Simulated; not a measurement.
All-electron atom: the mendelevium ion Md+ in [Rn] 5f(up 6.875, down 6.125) 7s(up 0.5, down 0.5) (fractional occupations, a model configuration). Method: scalar-relativistic Kohn-Sham, PBEsol, spin-polarised, spherical densities, point nucleus; computed with a radial shooting solver on a logarithmic mesh with Libxc functionals.

Unscreened Slater integrals over Kohn-Sham orbitals (cm^-1). They are taken over the spin-up orbitals.

| integral | value |
|---|---|
| F0(7s,7s) | 57756 |
| F0(7s,5f) | 73387 |
| G3(7s,5f) | 3888.4 |
| F0(7s,6p) | 70942 |
| G1(7s,6p) | 7726.5 |
| F0(5f,5f) | 186300 |
| F2(5f,5f) | 91065 |
| F4(5f,5f) | 59144 |
| F6(5f,5f) | 43336 |
| F0(5f,6p) | 143010 |
| F2(5f,6p) | 60905 |
| G2(5f,6p) | 39025 |
| G4(5f,6p) | 28658 |
| F0(6p,6p) | 125200 |
| F2(6p,6p) | 68049 |

Derived for the open shells (J is the average intra-shell exchange parameter used in DFT+U). 5f: F4/F2 = 0.649, F6/F2 = 0.476, J = (286 F2 + 195 F4 + 250 F6)/6435 = 7523 cm^-1.

The calculation behind this took 0.44 s on one thread (processor not recorded).
